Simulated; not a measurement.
All-electron atom: Mc in [Rn] 5f14 6d10 7s2 7p3 (a chosen configuration; the ground configuration is not known).

All-electron calculation, Dirac Kohn-Sham, PBE, spin-unpolarised, spherical densities, point nucleus; open shells are shared between the two j in proportion to 2j + 1. Program: a radial shooting solver on a logarithmic mesh with Libxc functionals.

Energy parts (hartree):
| part | energy |
|---|---|
| total | -51223.0961 |
| kinetic | 78336.4820 |
| electron-nucleus | -146808.0892 |
| Hartree | 17996.6354 |
| exchange-correlation | -748.1244 |

Orbitals (lengths in bohr, moments of r in powers of bohr; r(max) is where P^2 peaks):
orbital,occ.,eigenvalue (hartree),<r^4>,r(max),<r>
1s1/2,2,-7651.264,5.047e-08,0.004770,0.009182
2s1/2,2,-1577.183,5.932e-06,0.03245,0.03775
2p1/2,2,-1527.064,3.090e-06,0.02079,0.02917
2p3/2,4,-1058.153,0.00001040,0.03350,0.04326
3s1/2,2,-424.9296,0.0002174,0.09428,0.1009
3p1/2,2,-403.1777,0.0001764,0.08580,0.09337
3p3/2,4,-289.1058,0.0004220,0.1103,0.1185
3d3/2,4,-259.7925,0.0002521,0.08317,0.1008
3d5/2,6,-241.2218,0.0003116,0.08900,0.1075
4s1/2,2,-123.1415,0.004087,0.2094,0.2169
4p1/2,2,-112.9598,0.003958,0.2043,0.2129
4p3/2,4,-80.16148,0.008331,0.2489,0.2584
4d3/2,4,-65.81491,0.007805,0.2349,0.2495
4d5/2,6,-60.74326,0.009267,0.2460,0.2612
4f5/2,6,-41.95638,0.007414,0.2003,0.2401
4f7/2,8,-40.45121,0.008027,0.2049,0.2456
5s1/2,2,-32.95435,0.05813,0.4162,0.4275
5p1/2,2,-28.45825,0.06359,0.4204,0.4347
5p3/2,4,-18.88854,0.1317,0.5032,0.5225
5d3/2,4,-12.77585,0.1697,0.5177,0.5491
5d5/2,6,-11.46384,0.2027,0.5401,0.5742
6s1/2,2,-6.50327,0.9404,0.8152,0.8593
6p1/2,2,-4.84880,1.232,0.8541,0.9134
5f5/2,6,-4.19026,0.3896,0.5730,0.6505
5f7/2,8,-3.89918,0.4288,0.5849,0.6658
6p3/2,4,-2.71636,3.012,1.045,1.137
6d3/2,4,-0.88628,8.534,1.219,1.421
6d5/2,6,-0.70583,11.60,1.290,1.523
7s1/2,2,-0.67956,33.49,1.802,2.049
7p1/2,1,-0.31432,83.54,2.082,2.499
7p3/2,2,-0.12069,417.3,2.890,3.643

The highest occupied level is 7p3/2 at -3.284 eV. Summed over all electrons, <r^2> = 97.08 bohr^2, which gives a Langevin (diamagnetic) susceptibility term of -76.9 x 10^-6 cm^3/mol.

The run behind this needed 0.27 s of wall time on one thread (processor not recorded).
